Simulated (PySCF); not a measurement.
Field gradients from PBE0/pcSseg-1 densities (PySCF, non-relativistic) at GFN2-xTB geometries, isolated species, one conformer each; χzz is the principal value of largest magnitude, with Q(17O) = −0.0256 b, Q(35Cl) = −0.0817 b, Q(14N) = 0.02044 b. Where η is near 1, a small change in the tensor can flip the sign of χzz. GFN2-xTB bond lengths can be off by several hundredths of an ångström, more for odd bonds, and the gradients follow them. The basis is small and wasn't made for field gradients, so the couplings can be 20 % off.

(1) Rank these 17O sites by the size of the quadrupole coupling, smallest first.
A. The siloxane oxygen of `CN(C)[Si@H](O[SiH3])C(F)(F)F`
B. The ether oxygen of `C=CC[Si@@H](Cl)[C@H](C)OC`
C. O5 (silanol oxygen) in `[CH2:1]=[CH:2][O:3][Si@:4]([OH:5])([SiH3:6])[NH:7][SiH3:8]`
D. The aryl ether oxygen of `COc1nc(C#N)ns1`
E. The epoxide oxygen of `C=C(Cl)C[C@@]12CCC[C@@H]1O2`
F. The silyl ether oxygen of `CC[C@@H]1CC[C@H](Cl)[SiH2]O1`

(2) Rank these 35Cl sites by the size of the quadrupole coupling, smallest first.
A. The chlorine bonded to C of `C=C/C(C(=O)Cl)=C(\C)CC`
B. Cl7 (chlorine of a CCl3 group) in `[Cl:1][C:2]1=[CH:3][CH:4]=[C:5]([C:6]([Cl:7])([Cl:8])[Cl:9])[SiH2:10]1`
C. The silicon-bound chlorine of `C=C(OC)[Si@H](Cl)CCC`
D. The alkyl chlorine of `CC[C@@H]1CC[C@H](Cl)[SiH2]O1`

(3) Rank these 14N sites by the size of the quadrupole coupling, smallest first.
A. The pyrrole-type nitrogen of `Cc1ccc2ccccn12`
B. The imine nitrogen of `[H]\N=C/C1=C/C=C\C=C/C=C\1`
C. The nitrogen bridging silicon atoms of `C=CO[Si@](O)([SiH3])N[SiH3]`
D. The silicon-bound nitrogen of `CN(C)[Si@H](O[SiH3])C(F)(F)F`
E. The nitrile nitrogen of `Cc1cccc(C)c1C#N`
F. N4 (pyridine-type nitrogen) in `[CH3:1][O:2][c:3]1[n:4][c:5]([C:6]#[N:7])[n:8][s:9]1`

Results:

(1) A (6.755 MHz), C (8.836 MHz), F (9.933 MHz), D (11.05 MHz), B (12.37 MHz), E (12.87 MHz).

(2) C (39.72 MHz), A (63.17 MHz), D (74.04 MHz), B (81.59 MHz).

(3) A (1.925 MHz), C (3.528 MHz), F (3.946 MHz), E (4.617 MHz), B (4.875 MHz), D (5.272 MHz).

All sites together:

| nucleus | site | Vzz (au) | η | χzz (MHz) |
| --- | --- | --- | --- | --- |
| 17O | the silyl ether oxygen of CC[C@@H]1CC[C@H](Cl)[SiH2]O1 | 1.651 | 0.38 | -9.933 |
| 17O | O5 (silanol oxygen) in [CH2:1]=[CH:2][O:3][Si@:4]([OH:5])([SiH3:6])[NH:7][SiH3:8] | 1.469 | 0.51 | -8.836 |
| 17O | the aryl ether oxygen of COc1nc(C#N)ns1 | 1.837 | 0.55 | -11.05 |
| 17O | the siloxane oxygen of CN(C)[Si@H](O[SiH3])C(F)(F)F | 1.123 | 0.12 | -6.755 |
| 17O | the ether oxygen of C=CC[Si@@H](Cl)[C@H](C)OC | 2.056 | 0.97 | -12.37 |
| 17O | the epoxide oxygen of C=C(Cl)C[C@@]12CCC[C@@H]1O2 | -2.140 | 0.08 | 12.87 |
| 35Cl | the alkyl chlorine of CC[C@@H]1CC[C@H](Cl)[SiH2]O1 | 3.857 | 0.01 | -74.04 |
| 35Cl | the chlorine bonded to C of C=C/C(C(=O)Cl)=C(\C)CC | 3.291 | 0.33 | -63.17 |
| 35Cl | the silicon-bound chlorine of C=C(OC)[Si@H](Cl)CCC | 2.069 | 0.03 | -39.72 |
| 35Cl | Cl7 (chlorine of a CCl3 group) in [Cl:1][C:2]1=[CH:3][CH:4]=[C:5]([C:6]([Cl:7])([Cl:8])[Cl:9])[SiH2:10]1 | 4.250 | 0.02 | -81.59 |
| 14N | the imine nitrogen of [H]\N=C/C1=C/C=C\C=C/C=C\1 | -1.015 | 0.41 | -4.875 |
| 14N | N4 (pyridine-type nitrogen) in [CH3:1][O:2][c:3]1[n:4][c:5]([C:6]#[N:7])[n:8][s:9]1 | -0.822 | 0.22 | -3.946 |
| 14N | the nitrogen bridging silicon atoms of C=CO[Si@](O)([SiH3])N[SiH3] | -0.735 | 0.49 | -3.528 |
| 14N | the nitrile nitrogen of Cc1cccc(C)c1C#N | -0.961 | 0.09 | -4.617 |
| 14N | the pyrrole-type nitrogen of Cc1ccc2ccccn12 | -0.401 | 0.20 | -1.925 |
| 14N | the silicon-bound nitrogen of CN(C)[Si@H](O[SiH3])C(F)(F)F | -1.098 | 0.34 | -5.272 |

Time and hardware: 12 timed runs behind this (PBE0/pcSseg-1 NMR shielding; inputs of 12 to 22 atoms) took 30 s to 1.8 min of wall time each (median 60 s), on one thread of various Arm Neoverse processors (where recorded). Some hosts were shared with other jobs.
